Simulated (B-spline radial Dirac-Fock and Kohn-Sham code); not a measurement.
Model: relaxed Dirac-Fock hole states (ΔSCF) with Breit and QED corrections and a finite nucleus. Program: a radial B-spline solver. Free neutral atoms.

**Question.** Order these X-ray lines by photon energy, lowest first.
A. Ba Kα1
B. U Lβ6
C. Fr Lγ4
D. Pu Lγ2
E. Fr Lβ6
F. Am Lβ15

**Answer.** E (13868.6 eV), B (15717.8 eV), F (17621.8 eV), C (18495.1 eV), D (21721.3 eV), A (32190.7 eV).

Values without a named source are computed, but for edge energies of neutral atoms, which are taken from tables.
